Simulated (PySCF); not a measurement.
## How the electrostatic solvation energy scales with the dielectric constant

System: the phosphine–borane adduct H3B–PH3 (H6BP; SMILES B.P, which leaves out the dative B–P bond), singlet, at a GFN2-xTB geometry. Level: PBE0/6-31G* (PySCF). Sums are taken with unrounded values, so a last digit can differ.

IEF-PCM at a fixed geometry gives E(solvent) - E(gas) = -6.66 kcal/mol in dimethylsulfoxide (ε = 46.826). Other solvents: methanol (ε = 32.613), n-hexane (ε = 1.8819).

Task: Estimate the other solvents by scaling with f(ε) = (ε - 1)/(2ε + 1) (Onsager, for a dipole).

Result: f = 0.4842 for dimethylsulfoxide; each estimate is -6.66 × f(ε)/0.4842.
| solvent | f(ε) | estimate (kcal/mol) | IEF-PCM run (kcal/mol) |
|---|---|---|---|
| methanol | 0.4774 | -6.57 | -6.56 |
| n-hexane | 0.1851 | -2.55 | -2.42 |
The scaling leaves out higher multipoles, the cavity's shape and the solute's polarisation. Cavity and dispersion terms are in neither column.
